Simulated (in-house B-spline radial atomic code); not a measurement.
Ionisation energies with and without relativity, with size and susceptibility from the Dirac run. Dirac energy differences include first-order Breit, QED and recoil terms. NIST's values go from ground level to ground level; the uncertainty of those that are theory runs from under 0.1 % in few-electron ions to several per cent in heavy many-electron ones. Computed with a B-spline radial code for spherical atoms: non-relativistic Hartree-Fock and Dirac-Hartree-Fock, averages of the configuration (point nuclei without relativity, finite nuclei with it).

```
ion           configuration     configuration after  ionisation non-relativistic (eV)  ionisation Dirac Breit and QED (eV)  tabulated value (eV)  tabulated kind  radius at density 0.001 (bohr)  diamagnetic susceptibility (10⁻⁶ cm³/mol)
 Ir       [Xe] 4f14 5d7 6s2       [Xe] 4f14 5d7 6s1                             6.445                                7.758               8.96702        measured                           4.597                                    -52.646
 Pt       [Xe] 4f14 5d9 6s1           [Xe] 4f14 5d9                             5.833                                7.450               8.95883        measured                           4.362                                    -48.563
 Au      [Xe] 4f14 5d10 6s1          [Xe] 4f14 5d10                             5.916                                7.655              9.225554        measured                           4.285                                    -47.484
 Hg      [Xe] 4f14 5d10 6s2      [Xe] 4f14 5d10 6s1                             6.830                                8.514               10.4375        measured                           4.381                                    -49.244
 Tl  [Xe] 4f14 5d10 6s2 6p1      [Xe] 4f14 5d10 6s2                             5.067                                4.969              6.108287        measured                           4.663                                    -56.591
 Pb  [Xe] 4f14 5d10 6s2 6p2  [Xe] 4f14 5d10 6s2 6p1                             6.207                                6.155               7.41668        measured                             4.8                                    -59.221
 Bi  [Xe] 4f14 5d10 6s2 6p3  [Xe] 4f14 5d10 6s2 6p2                             7.357                                7.351              7.285516        measured                           4.804                                    -60.365
 Po  [Xe] 4f14 5d10 6s2 6p4  [Xe] 4f14 5d10 6s2 6p3                             8.532                                8.576               8.41807        measured                           4.748                                    -60.791
 At  [Xe] 4f14 5d10 6s2 6p5  [Xe] 4f14 5d10 6s2 6p4                             9.738                                9.836               9.31751        measured                           4.668                                    -60.812
 Rn  [Xe] 4f14 5d10 6s2 6p6  [Xe] 4f14 5d10 6s2 6p5                            10.978                               11.139               10.7485        measured                           4.578                                    -60.582
 Fr                [Rn] 7s1  [Xe] 4f14 5d10 6s2 6p6                             3.199                                3.582              4.072741        measured                           4.838                                    -84.036
 Ra                [Rn] 7s2                [Rn] 7s1                             3.907                                4.351              5.278424        measured                           5.572                                    -92.321
 Ac            [Rn] 6d1 7s2                [Rn] 7s2                             6.057                                4.277              5.380235        measured                           5.625                                    -92.229
 Th            [Rn] 6d2 7s2            [Rn] 6d1 7s2                                 -                                5.182                6.3067        measured                           5.546                                    -90.695
 Pa        [Rn] 5f2 6d1 7s2            [Rn] 5f2 7s2                             6.311                                4.491                  5.89  semi-empirical                           5.511                                    -88.317
  U        [Rn] 5f3 6d1 7s2            [Rn] 5f3 7s2                                 -                                4.511               6.19405        measured                           5.464                                    -86.526
```

Time and hardware: 62 timed runs behind this needed 0.1 to 3.4 s of wall time each (median 1.6 s), on one thread (processor not recorded).
